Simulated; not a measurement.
CH₇NO₂Si: a saddle search.

Input (in.yaml):

```yaml
crystal:
  periodic: [false, false, false]
  atoms:
    - {symbol: H, position_ang: [-0.359900, -1.097900, -1.453700]}
    - {symbol: O, position_ang: [-0.378500, -1.203900, -0.250500]}
    - {symbol: C, position_ang: [0.031000, -0.074400, 0.200100]}
    - {symbol: Si, position_ang: [0.198400, 0.001700, 2.104200]}
    - {symbol: N, position_ang: [0.298900, 0.885900, -0.632400]}
    - {symbol: H, position_ang: [0.126800, 0.427400, -1.813400]}
    - {symbol: O, position_ang: [-0.208900, -0.488500, -2.573900]}
    - {symbol: H, position_ang: [1.396000, -0.757100, 2.459000]}
    - {symbol: H, position_ang: [-1.011100, -0.582300, 2.673700]}
    - {symbol: H, position_ang: [0.349100, 1.414200, 2.473300]}
    - {symbol: H, position_ang: [0.639500, 1.761700, -0.269300]}
    - {symbol: H, position_ang: [-1.081400, -0.286800, -2.917100]}
basis:
  gaussian: {orbitals: def2-SVP}
magnetization: {spin_polarized: true, initial_magnetization: 1}
hamiltonian: {xc: pbe0, dispersion: d4}
saddle:
  max_steps: 30
  mode_guess:
    - [-0.0409, 0.1674, -0.5948]
    - [0.0035, -0.0084, 0.1768]
    - [-0.0201, -0.0817, 0.0075]
    - [0.0044, 0.0224, 0.0048]
    - [-0.0140, -0.0541, -0.0999]
    - [0.1569, 0.3616, 0.5171]
    - [-0.0714, -0.3125, 0.1008]
    - [0.0021, 0.0106, -0.0089]
    - [0.0043, 0.0018, -0.0067]
    - [0.0002, 0.0155, 0.0162]
    - [-0.0103, -0.0275, -0.1319]
    - [-0.0146, -0.0952, 0.0190]
```

Command:

```bash
dft run in.yaml --threads 8 --pin off --events-out ev --progress --plain --max-ram 19148MiB
```

What the program printed:

```
Error: a molecule whose nuclei and cores have a total charge of 50 cannot have a net charge of 0 together with 1 unpaired electrons
```

The run took about 0.05 s on 8 CPU threads of an Intel Xeon 6975P-C (shared host).


The program refused the input. An even number of electrons needs an even number of unpaired ones, and an odd number an odd one; the charge and spin typed don't fit together.